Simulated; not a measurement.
# Molecular dynamics of H$_{5}$NS$_{2}$Si$_{2}$

Input:

```yaml
crystal:
  periodic: [false, false, false]
  atoms:
    - { symbol: S, position_ang: [-0.77911, 2.114153, 1.65116] }
    - { symbol: S, position_ang: [-0.013234, 0.39342, 2.516873] }
    - { symbol: Si, position_ang: [-0.1826, -1.020851, 0.935046] }
    - { symbol: "N", position_ang: [0.897893, -0.600211, -0.342028] }
    - { symbol: Si, position_ang: [0.755617, -0.922178, -2.041098] }
    - { symbol: H, position_ang: [-2.029802, 1.971914, 2.093044] }
    - { symbol: H, position_ang: [-1.494114, -0.940976, 0.36213] }
    - { symbol: H, position_ang: [1.85513, -0.426713, -0.037773] }
    - { symbol: H, position_ang: [1.654408, -0.034021, -2.711819] }
    - { symbol: H, position_ang: [-0.581189, -0.585839, -2.422634] }
magnetization:
  spin_polarized: true
basis:
  gaussian: { orbitals: STO-3G }
hamiltonian:
  xc: hf
md:
  timestep: 2.5
  n_steps: 40
  ensemble: nvt_nose_hoover
  temperature: 500.0
  initial_velocities: maxwell_boltzmann
  seed: 964253
  nose_hoover: { tau: 100.0, chain_length: 5 }
```

Command:

```bash
$ dft run input.yaml --threads 1 --pin off --max-ram 2048MiB --backend cpu --events-out ev --progress --plain --runs-dir out
```

It starts from a relaxed structure.

Output, in part (step lines, the closing report, with atoms numbered from 0):

```
md step     0: t =     0.00 fs  T =   500.0 K  F+E_penalty+E_count = -38481.57001332 eV  E_kin = 0.517040 eV  conserved = -38481.05297333 eV  (131 SCF iters)
md step     1: t =     2.50 fs  T =   394.3 K  F+E_penalty+E_count = -38481.40781868 eV  E_kin = 0.407704 eV  conserved = -38481.00012798 eV  (37 SCF iters)
md step     2: t =     5.00 fs  T =   350.7 K  F+E_penalty+E_count = -38481.37606657 eV  E_kin = 0.362641 eV  conserved = -38481.01354462 eV  (37 SCF iters)
md step     3: t =     7.50 fs  T =   270.0 K  F+E_penalty+E_count = -38481.27574614 eV  E_kin = 0.279226 eV  conserved = -38480.99684654 eV  (36 SCF iters)
md step     4: t =    10.00 fs  T =   307.8 K  F+E_penalty+E_count = -38481.35643023 eV  E_kin = 0.318305 eV  conserved = -38481.03881391 eV  (35 SCF iters)
md step     5: t =    12.50 fs  T =   306.3 K  F+E_penalty+E_count = -38481.33392069 eV  E_kin = 0.316742 eV  conserved = -38481.01840670 eV  (36 SCF iters)
md step     6: t =    15.00 fs  T =   291.4 K  F+E_penalty+E_count = -38481.29924231 eV  E_kin = 0.301327 eV  conserved = -38480.99982104 eV  (37 SCF iters)
md step     7: t =    17.50 fs  T =   313.0 K  F+E_penalty+E_count = -38481.34515079 eV  E_kin = 0.323680 eV  conserved = -38481.02422522 eV  (37 SCF iters)
md step     8: t =    20.00 fs  T =   279.0 K  F+E_penalty+E_count = -38481.29206662 eV  E_kin = 0.288496 eV  conserved = -38481.00730621 eV  (29 SCF iters)
md step     9: t =    22.50 fs  T =   280.3 K  F+E_penalty+E_count = -38481.31967781 eV  E_kin = 0.289839 eV  conserved = -38481.03466469 eV  (37 SCF iters)
md step    10: t =    25.00 fs  T =   214.8 K  F+E_penalty+E_count = -38481.20994247 eV  E_kin = 0.222077 eV  conserved = -38480.99380237 eV  (39 SCF iters)
md step    11: t =    27.50 fs  T =   271.0 K  F+E_penalty+E_count = -38481.28526288 eV  E_kin = 0.280190 eV  conserved = -38481.01228619 eV  (36 SCF iters)
md step    12: t =    30.00 fs  T =   255.5 K  F+E_penalty+E_count = -38481.24403918 eV  E_kin = 0.264214 eV  conserved = -38480.98858760 eV  (35 SCF iters)
md step    13: t =    32.50 fs  T =   276.0 K  F+E_penalty+E_count = -38481.32282691 eV  E_kin = 0.285386 eV  conserved = -38481.04794708 eV  (37 SCF iters)
md step    14: t =    35.00 fs  T =   162.9 K  F+E_penalty+E_count = -38481.16025317 eV  E_kin = 0.168410 eV  conserved = -38481.00392486 eV  (37 SCF iters)
md step    15: t =    37.50 fs  T =   165.1 K  F+E_penalty+E_count = -38481.16750440 eV  E_kin = 0.170766 eV  conserved = -38481.01015194 eV  (29 SCF iters)
md step    16: t =    40.00 fs  T =   156.6 K  F+E_penalty+E_count = -38481.13264955 eV  E_kin = 0.161952 eV  conserved = -38480.98556793 eV  (29 SCF iters)
md step    17: t =    42.50 fs  T =   203.2 K  F+E_penalty+E_count = -38481.22107601 eV  E_kin = 0.210078 eV  conserved = -38481.02767359 eV  (30 SCF iters)
md step    18: t =    45.00 fs  T =   181.6 K  F+E_penalty+E_count = -38481.19104751 eV  E_kin = 0.187837 eV  conserved = -38481.02197855 eV  (29 SCF iters)
md step    19: t =    47.50 fs  T =   155.2 K  F+E_penalty+E_count = -38481.15027571 eV  E_kin = 0.160498 eV  conserved = -38481.01053260 eV  (30 SCF iters)
md step    20: t =    50.00 fs  T =   193.3 K  F+E_penalty+E_count = -38481.19608571 eV  E_kin = 0.199856 eV  conserved = -38481.01921666 eV  (35 SCF iters)
md step    21: t =    52.50 fs  T =   177.6 K  F+E_penalty+E_count = -38481.12918204 eV  E_kin = 0.183661 eV  conserved = -38480.97104853 eV  (37 SCF iters)
md step    22: t =    55.00 fs  T =   241.7 K  F+E_penalty+E_count = -38481.24495368 eV  E_kin = 0.249900 eV  conserved = -38481.02365344 eV  (34 SCF iters)
md step    23: t =    57.50 fs  T =   212.4 K  F+E_penalty+E_count = -38481.19245198 eV  E_kin = 0.219587 eV  conserved = -38481.00496752 eV  (35 SCF iters)
md step    24: t =    60.00 fs  T =   288.4 K  F+E_penalty+E_count = -38481.28734921 eV  E_kin = 0.298237 eV  conserved = -38481.02529121 eV  (34 SCF iters)
md step    25: t =    62.50 fs  T =   273.4 K  F+E_penalty+E_count = -38481.21722046 eV  E_kin = 0.282738 eV  conserved = -38480.97542003 eV  (34 SCF iters)
md step    26: t =    65.00 fs  T =   297.8 K  F+E_penalty+E_count = -38481.27756837 eV  E_kin = 0.307922 eV  conserved = -38481.01561285 eV  (34 SCF iters)
md step    27: t =    67.50 fs  T =   249.0 K  F+E_penalty+E_count = -38481.20747354 eV  E_kin = 0.257439 eV  conserved = -38481.00098246 eV  (34 SCF iters)
md step    28: t =    70.00 fs  T =   286.7 K  F+E_penalty+E_count = -38481.26225786 eV  E_kin = 0.296468 eV  conserved = -38481.02180334 eV  (35 SCF iters)
md step    29: t =    72.50 fs  T =   272.9 K  F+E_penalty+E_count = -38481.21792702 eV  E_kin = 0.282166 eV  conserved = -38480.99723285 eV  (36 SCF iters)
md step    30: t =    75.00 fs  T =   269.9 K  F+E_penalty+E_count = -38481.22405486 eV  E_kin = 0.279079 eV  conserved = -38481.01190175 eV  (36 SCF iters)
md step    31: t =    77.50 fs  T =   225.5 K  F+E_penalty+E_count = -38481.16990611 eV  E_kin = 0.233215 eV  conserved = -38481.00873848 eV  (35 SCF iters)
md step    32: t =    80.00 fs  T =   206.2 K  F+E_penalty+E_count = -38481.14594791 eV  E_kin = 0.213242 eV  conserved = -38481.00935356 eV  (28 SCF iters)
md step    33: t =    82.50 fs  T =   275.1 K  F+E_penalty+E_count = -38481.22509489 eV  E_kin = 0.284468 eV  conserved = -38481.02255322 eV  (38 SCF iters)
md step    34: t =    85.00 fs  T =   272.2 K  F+E_penalty+E_count = -38481.15324049 eV  E_kin = 0.281510 eV  conserved = -38480.95977938 eV  (37 SCF iters)
md step    35: t =    87.50 fs  T =   338.8 K  F+E_penalty+E_count = -38481.27283407 eV  E_kin = 0.350397 eV  conserved = -38481.01742450 eV  (37 SCF iters)
md step    36: t =    90.00 fs  T =   305.1 K  F+E_penalty+E_count = -38481.21345682 eV  E_kin = 0.315530 eV  conserved = -38481.00028352 eV  (38 SCF iters)
md step    37: t =    92.50 fs  T =   378.6 K  F+E_penalty+E_count = -38481.30063467 eV  E_kin = 0.391499 eV  conserved = -38481.01935369 eV  (37 SCF iters)
md step    38: t =    95.00 fs  T =   336.3 K  F+E_penalty+E_count = -38481.19835261 eV  E_kin = 0.347749 eV  conserved = -38480.96902674 eV  (35 SCF iters)
md step    39: t =    97.50 fs  T =   334.8 K  F+E_penalty+E_count = -38481.22382553 eV  E_kin = 0.346160 eV  conserved = -38481.00376575 eV  (36 SCF iters)
md step    40: t =   100.00 fs  T =   289.1 K  F+E_penalty+E_count = -38481.16078762 eV  E_kin = 0.298959 eV  conserved = -38480.99503815 eV  (102 SCF iters)
Total energy: -38481.16078762 eV, -1414.1565754776 hartree
Atom 0 at    -0.808984     2.092852     1.637275 Å, force    -0.061878     0.606159    -0.183805 eV/Å
Atom 1 at    -0.050856     0.383953     2.504695 Å, force     0.250336    -0.060998     0.310749 eV/Å
Atom 2 at    -0.113131    -0.947315     0.857884 Å, force    -3.141070    -0.333231     1.109308 eV/Å
Atom 3 at     1.092800    -0.763745    -0.266529 Å, force    -0.394816     0.545876    -3.435381 eV/Å
Atom 4 at     0.629452    -0.880974    -1.975409 Å, force     1.348416    -0.668200     0.871089 eV/Å
Atom 5 at    -1.917493     2.201056     2.369875 Å, force     0.002173    -0.165929     0.033688 eV/Å
Atom 6 at    -1.374641    -0.619327     0.092585 Å, force     1.646436    -0.475962     0.909249 eV/Å
Atom 7 at     2.065565    -0.904331    -0.096339 Å, force     0.928766    -0.229676     0.633182 eV/Å
Atom 8 at     1.873019    -0.839490    -2.704971 Å, force    -0.444654     0.237593    -0.001110 eV/Å
Atom 9 at    -0.224016     0.200603    -2.278742 Å, force    -0.133708     0.544368    -0.246968 eV/Å
Dipole moment:    -0.034712    -0.533429    -0.223106 e Å
```

All steps were run. The conserved energy wandered by up to 9.3 meV per atom (net 5.8 meV per atom), which is poor conservation. The mean temperature of the second half is 45 % below the set value. A step of 2.5 fs is long for free X–H stretches (periods near 10 fs) and can bias their spread and the temperature. A run of 0.1 ps of so small a system gives no equilibrium averages. Limits of this set-up: minimal basis.

The same pairs are bonded in the first frame and the last. Pairs count as bonded within 1.25 times the sum of covalent radii (0.12 Å more for H–H).

Last frame:

```xyz
10
Properties=species:S:1:pos:R:3
S -0.809 2.093 1.637
S -0.051 0.384 2.505
Si -0.113 -0.947 0.858
N 1.093 -0.764 -0.267
Si 0.629 -0.881 -1.975
H -1.917 2.201 2.370
H -1.375 -0.619 0.093
H 2.066 -0.904 -0.096
H 1.873 -0.840 -2.705
H -0.224 0.201 -2.279
```

Time of the run: 55 s on 1 thread of Arm Neoverse V2 (shared host), peak memory 0.13 GiB.
